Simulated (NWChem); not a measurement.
System: CH$_{6}$BF$_{2}$N; SMILES of its parts B(C)(F)F.N

```xyz
11

B      0.1670    -0.1078     0.0000
F      0.8696     0.2146     1.1491
F      0.8696     0.2146    -1.1491
C     -0.5299    -1.5457     0.0000
H      0.2529    -2.3214     0.0000
H     -1.1523    -1.7250    -0.8928
H     -1.1523    -1.7250     0.8928
N     -1.0456     1.0688     0.0000
H     -1.6339     0.9952    -0.8300
H     -0.5973     1.9869     0.0000
H     -1.6339     0.9952     0.8300
```
Atoms are numbered in this order, from 1.

Coordinates come from a PBE0/def2-SVP optimisation.

Question: Give the principal values of the shielding tensors (ppm) of B1, F2, C4, N8 from PBE0/def2-SVP, GIAO (NWChem), with their diamagnetic and paramagnetic parts as GIAO splits them.

Answer: 
```
atom    σ11    σ22    σ33  isotropic  diamagnetic  paramagnetic
----  -----  -----  -----  ---------  -----------  ------------
B1     97.0  106.3  116.8      106.7        196.8         -90.1
F2    305.2  359.0  382.6      348.9        471.0        -122.1
C4    186.1  192.5  198.8      192.5        249.2         -56.8
N8    205.5  210.0  235.1      216.9        307.0         -90.1
```
